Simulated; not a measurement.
Neutral flerovium, 114 electrons, occupied as [Rn] 5f14 6d10 7s2 7p2 (a chosen configuration; the ground configuration is not known). Calculated with a radial shooting solver on a logarithmic mesh with Libxc functionals: scalar-relativistic Kohn-Sham, PW91, spin-polarised, spherical densities, finite nucleus; open shells are filled with parallel spins first (spin-orbit coupling, left out, can overturn this in heavy ions); Fermi nuclear charge, rms radius 6.1 fm (estimated from 0.836 A^(1/3) + 0.57 fm). Some entries of the table are withheld. Estimate them.

orbital,occ.,eigenvalue (eV),<r^2> (bohr^2)
1s up,1,-201840.0,0.0001318
1s down,1,-201839.9,0.0001318
2s up,1,-41464.84,0.001911
2s down,1,-41464.83,0.001911
2p up,3,-30735.30,0.002034
2p down,3,-30735.29,0.002034
3s up,1,-11163.83,0.01249
3s down,1,-11163.83,0.01249
3p up,3,-8309.309,0.01526
3p down,3,-8309.304,0.01526
3d up,5,-6640.839,0.01310
3d down,5,-6640.835,0.01310
4s up,1,-3218.892,0.05575
4s down,1,-3218.884,0.05575
4p up,3,-2296.176,0.07157
4p down,3,-2296.168,0.07157
4d up,5,-1662.017,0.07731
4d down,5,-1662.009,0.07731
4f up,7,-1082.293,0.06955
4f down,7,-1082.285,0.06955
5s up,1,-851.0270,0.2135
5s down,1,-851.0133,0.2135
5p up,3,-542.5370,0.2897
5p down,3,-542.5244,0.2897
5d up,5,-310.0015,0.3700
5d down,5,-309.9847,0.3700
6s up,1,-162.3884,0.8670
6s down,1,-162.3516,0.8671
5f up,7,-98.3963,0.5238
5f down,7,-98.3729,0.5237
6p up,3,-77.4838,1.367
6p down,3,-77.4548,1.365
6d up,5,-17.1940,(1)
6d down,5,-16.9692,(2)
7s up,1,-15.7592,5.361
7s down,1,-15.0406,5.225
7p up,2,(3),14.60
7p down,0,(4),14.38

Answer. 
(1) 6d up <r^2> (bohr^2): 2.777
(2) 6d down <r^2> (bohr^2): 2.714
(3) 7p up eigenvalue (eV): -3.6821
(4) 7p down eigenvalue (eV): -2.5592

Timing: the calculation behind this took 0.39 s of wall time on one thread (processor not recorded).
